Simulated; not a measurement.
Results of a calculation; reference values are marked as such.
Cu+, configuration [Ar] 3d10 (the NIST ground configuration).

Level of theory: scalar-relativistic Kohn-Sham, TASK exchange with Perdew-Wang LDA correlation, spin-polarised, spherical densities, finite nucleus; meta-GGA in the generalised Kohn-Sham scheme; Fermi nuclear charge, rms radius 3.8823 fm (a radial shooting solver on a logarithmic mesh with Libxc functionals).

Energy parts (eV):
| part | energy |
|---|---|
| total | -45013.464 |
| kinetic | 45667.233 |
| electron-nucleus | -108208.111 |
| Hartree | 19353.608 |
| exchange-correlation | -1826.193 |

Orbitals (lengths in bohr, moments of r in powers of bohr; r(90%) holds 90 % of the orbital's charge):
| orbital | occ. | eigenvalue (eV) | r(90%) | <1/r> |
|---|---|---|---|---|
| 1s | 2 | -8887.522 | 0.0933 | 29.13 |
| 2s | 2 | -1081.911 | 0.365 | 6.336 |
| 2p | 6 | -934.1323 | 0.338 | 6.208 |
| 3s | 2 | -127.1929 | 1.08 | 1.988 |
| 3p | 6 | -83.2574 | 1.17 | 1.831 |
| 3d | 10 | -13.0107 | 1.75 | 1.399 |

The highest occupied level is 3d at -13.011 eV. The density falls to 0.001 e/bohr^3 at r = 3.22 bohr. Summed over all electrons, <r^2> = 19.01 bohr^2, which gives a Langevin (diamagnetic) susceptibility term of -15.1 x 10^-6 cm^3/mol. The electron density at the nucleus is 2.239e+04 e/bohr^3 (large components only).

Empty levels of this run are not shown, since the potential may be unsettled where no density lies.

The run behind this took 0.1 s of wall time on one thread (processor not recorded).
